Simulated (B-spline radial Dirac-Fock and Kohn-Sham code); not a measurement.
# Characteristic X-ray lines: Th²⁵⁺

System: thorium as Th²⁵⁺ in the configuration [Kr] 4d10 4f14 5s2 5p3.

The computed values come from a radial finite-basis atomic code: Dirac-Fock (average of configuration) total-energy differences with a finite nucleus, the Breit interaction including its frequency dependence, and self-energy and vacuum-polarisation corrections. A line energy is the difference of two single-hole energies; the list is a selection of electric-dipole transitions between resolved j subshells. No correlation.

```
 line  energy (eV)  wavelength (Å)
 K-N3     108720.8         0.11404
 K-M3     105617.0         0.11739
 K-M2     104831.0         0.11827
 K-L3      93351.7         0.13281
 K-L2      89957.6         0.13783
L1-N3      19546.7         0.63430
L2-N4      19018.1         0.65193
L2-N1      18396.8         0.67394
L1-M3      16443.0         0.75403
L2-M4      16216.8         0.76454
L3-O1      16108.3         0.76969
L3-N5      15662.6         0.79159
L1-M2      15657.0         0.79188
L3-N4      15623.9         0.79355
L3-N1      15002.6         0.82642
L2-M1      14520.3         0.85387
L3-M5      12982.0         0.95505
L3-M4      12822.6         0.96692
L3-M1      11126.2          1.1143
M3-N5       3397.4          3.6494
```
